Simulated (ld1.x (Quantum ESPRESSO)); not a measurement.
**I (Z = 53) TM: all-electron and pseudo phase curves**

I, norm-conserving Troullier–Martins (Kleinman–Bylander form), made with ld1.x (Quantum ESPRESSO) 7.5 (PBE, scalar-relativistic). Core [Ar] 3d10, reference 4s2 4p6 4d10 5s2 5p3 (charge +2). Waves: 4s (bound): rc 0.75 bohr; 4p (bound): rc 0.95 bohr; 4d (bound): rc 1.10 bohr. Local part: all-electron potential smoothed inside 1.00 bohr (lloc = -1). Core correction: none.

Occupied shells without a wave of their own: 5p, 5s. They enter only through the test configuration that unscreens the potential.

The phase is arctan(r·u′/u) with u = r·R(r), unwrapped; energies in Ry, scanned from -17 to 5 Ry. A pole is an energy at which the radial function vanishes at the test radius. The pseudo phase is shifted by a multiple of π to meet the all-electron one at the reference energy, and phase errors are pseudo minus all-electron; the curves can meet again beyond the range given. Levels narrower than the energy grid can be missing from the lists of poles.

Question: For each channel, where are the poles, and over which energies does the pseudopotential scatter like the atom?

Answer:

```
channel  radius (bohr)  reference energy (Ry)  poles, all-electron  poles, pseudo  unbroken range about the reference energy with phases within 0.05 rad  phase error 1 Ry above the reference energy (rad)
      s           1.20                 -14.77               -12.95         -12.95                                                             below -1.0                                             -0.000
      p           1.20                 -10.87                -8.38          -8.39                                                              below 3.1                                             -0.000
      d           1.20                  -5.19                -1.49          -1.50                                                        the whole range                                             -0.000
```

The potential misses its own reference levels by up to 0.7 eV.

Phases in the s channel:

| E (Ry) | all-electron | pseudo |
| --- | --- | --- |
| -17.00 | 0.763 | 0.760 |
| -16.52 | 0.421 | 0.416 |
| -16.04 | -0.194 | -0.198 |
| -15.56 | -0.810 | -0.812 |
| -15.08 | -1.154 | -1.154 |
| -14.60 | -1.333 | -1.333 |
| -14.12 | -1.437 | -1.437 |
| -13.64 | -1.505 | -1.506 |
| -13.16 | -1.554 | -1.554 |
| -12.68 | -1.590 | -1.590 |
| -12.20 | -1.618 | -1.619 |
| -11.72 | -1.642 | -1.643 |
| -11.24 | -1.662 | -1.663 |
| -10.76 | -1.679 | -1.681 |
| -10.28 | -1.695 | -1.696 |
| -9.80 | -1.709 | -1.711 |
| -9.32 | -1.723 | -1.725 |
| -8.84 | -1.735 | -1.738 |
| -8.36 | -1.748 | -1.751 |
| -7.88 | -1.760 | -1.763 |
| -7.40 | -1.772 | -1.776 |
| -6.92 | -1.784 | -1.789 |
| -6.44 | -1.796 | -1.802 |
| -5.96 | -1.809 | -1.815 |
| -5.48 | -1.822 | -1.830 |
| -5.00 | -1.836 | -1.845 |
| -4.52 | -1.851 | -1.861 |
| -4.04 | -1.866 | -1.879 |
| -3.56 | -1.883 | -1.899 |
| -3.08 | -1.901 | -1.920 |
| -2.60 | -1.921 | -1.945 |
| -2.12 | -1.943 | -1.972 |
| -1.64 | -1.968 | -2.004 |
| -1.16 | -1.995 | -2.041 |
| -0.68 | -2.027 | -2.085 |
| -0.20 | -2.063 | -2.138 |
| 0.28 | -2.104 | -2.204 |
| 0.76 | -2.153 | -2.287 |
| 1.24 | -2.212 | -2.393 |
| 1.72 | -2.281 | -2.531 |
| 2.20 | -2.366 | -2.711 |
| 2.68 | -2.469 | -2.941 |
| 3.16 | -2.595 | -3.210 |
| 3.64 | -2.747 | -3.489 |
| 4.12 | -2.925 | -3.741 |
| 4.60 | -3.124 | -3.945 |

The run behind this took 1.7 s of wall time on one thread (processor not recorded).
